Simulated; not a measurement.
All-electron atom: Po+ in [Hg] 6p3.

All-electron calculation, Dirac Kohn-Sham, BLYP, spin-unpolarised, spherical densities, point nucleus; open shells are shared between the two j in proportion to 2j + 1. Program: a radial shooting solver on a logarithmic mesh with Libxc functionals.

Energy parts (hartree):
total: -22248.5374
kinetic: 26153.1140
electron-nucleus: -56493.8649
Hartree: 8500.2050
exchange-correlation: -407.9915

Orbitals (lengths in bohr, moments of r in powers of bohr; <r^-3> diverges for s and p1/2; r(max) is where P^2 peaks):
| orbital | occ. | eigenvalue (hartree) | <r^4> | <r^-3> | r(max) | <r^2> | small-component weight |
|---|---|---|---|---|---|---|---|
| 1s1/2 | 2 | -3422.509 | 3.130e-07 | - | 0.009467 | 0.0003352 | 1.03e-01 |
| 2s1/2 | 2 | -617.3680 | 0.00004440 | - | 0.05545 | 0.005014 | 2.40e-02 |
| 2p1/2 | 2 | -593.3636 | 0.00002604 | - | 0.04040 | 0.003516 | 2.40e-02 |
| 2p3/2 | 4 | -503.0446 | 0.00004325 | 25480 | 0.04835 | 0.004694 | 2.10e-02 |
| 3s1/2 | 2 | -150.0329 | 0.001597 | - | 0.1561 | 0.03247 | 8.09e-03 |
| 3p1/2 | 2 | -139.1942 | 0.001378 | - | 0.1452 | 0.02944 | 8.04e-03 |
| 3p3/2 | 4 | -118.9020 | 0.001999 | 6077 | 0.1612 | 0.03573 | 7.15e-03 |
| 3d3/2 | 4 | -101.2380 | 0.001301 | 1070 | 0.1249 | 0.02715 | 7.04e-03 |
| 3d5/2 | 6 | -96.95424 | 0.001452 | 863.8 | 0.1293 | 0.02885 | 6.81e-03 |
| 4s1/2 | 2 | -35.11346 | 0.03442 | - | 0.3500 | 0.1546 | 2.82e-03 |
| 4p1/2 | 2 | -30.38311 | 0.03605 | - | 0.3471 | 0.1563 | 2.72e-03 |
| 4p3/2 | 4 | -25.34755 | 0.05128 | 1516 | 0.3793 | 0.1867 | 2.38e-03 |
| 4d3/2 | 4 | -17.67888 | 0.05791 | 244.1 | 0.3696 | 0.1922 | 2.17e-03 |
| 4d5/2 | 6 | -16.73977 | 0.06420 | 192.3 | 0.3793 | 0.2025 | 2.09e-03 |
| 4f5/2 | 6 | -6.76497 | 0.08921 | 43.52 | 0.3324 | 0.2162 | 1.73e-03 |
| 4f7/2 | 8 | -6.54528 | 0.09426 | 41.14 | 0.3368 | 0.2223 | 1.70e-03 |
| 5s1/2 | 2 | -6.60199 | 0.7704 | - | 0.7537 | 0.7342 | 7.91e-04 |
| 5p1/2 | 2 | -4.93681 | 1.013 | - | 0.7865 | 0.8312 | 7.02e-04 |
| 5p3/2 | 4 | -3.93662 | 1.504 | 297.3 | 0.8620 | 1.010 | 5.92e-04 |
| 5d3/2 | 4 | -1.59536 | 3.822 | 33.79 | 0.9818 | 1.527 | 4.03e-04 |
| 5d5/2 | 6 | -1.46851 | 4.412 | 25.98 | 1.011 | 1.636 | 3.78e-04 |
| 6s1/2 | 2 | -0.90993 | 31.59 | - | 1.777 | 4.584 | 1.39e-04 |
| 6p1/2 | 1 | -0.54792 | 69.36 | - | 2.052 | 6.629 | 9.44e-05 |
| 6p3/2 | 2 | -0.44490 | 113.6 | 29.36 | 2.313 | 8.481 | 7.30e-05 |

The highest occupied level is 6p3/2 at -12.106 eV. For comparison, the ionisation energy in NIST's Atomic Spectra Database is 19 eV (semi-empirical). In exact Kohn-Sham theory the highest level is minus the ionisation energy, but local and semilocal functionals leave it too shallow, through self-interaction and a potential that decays too fast; potentials with the right tail come closer.

Run on one thread of a shared host, so times are rough (Arm Neoverse N1): 0.25 s of CPU time, 0.25 s wall, 14 iterations on 2648 mesh points.

Beside tabulated values, note that spin-unpolarised runs miss the spin-polarisation part of the exchange energy of open shells.
